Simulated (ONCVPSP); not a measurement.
Building the ONCV potential for Tc (Z = 43) (LDA (Perdew-Wang 92), fully relativistic).

ONCVPSP 4.0.1 input, shortened (lines: element, Z, core and valence counts, functional; n l f; lmax; l rc ep ncon nbas qcut; lloc lpopt rc5 dvloc0; l nproj debl; icmod fcfact rcfact), LDA (Perdew-Wang 92), fully relativistic:

```
  Tc 43.00    8    2  -001012      upf
    1    0    2.00
    2    0    2.00
    2    1    6.00
    3    0    2.00
    3    1    6.00
    3    2   10.00
    4    0    2.00
    4    1    6.00
    4    2    5.00
    5    0    1.75
    2
    0    2.20    0.00    4    8    2.40
    1    1.95    0.04    4    7    4.10
    2    2.20    0.00    3    7    7.20
    4    5    1.80    0.00
    0    2    2.60
    1    2    2.00
    2    1    0.80
    3    4.25    1.00
```

Open shells are filled in proportion to 2j + 1.

**Question.** Does this generation succeed?

**Answer.** No. ONCVPSP 4.0.1 stopped with "optimize: ERROR ps0norm > uunorm, code will stop": the continuity conditions at rc already need more norm inside rc than the all-electron wave has, so norm conservation cannot be met. It happened in the p channel.

Cost: the ONCVPSP run behind this lasted 0.57 s of wall time on one thread (processor not recorded).
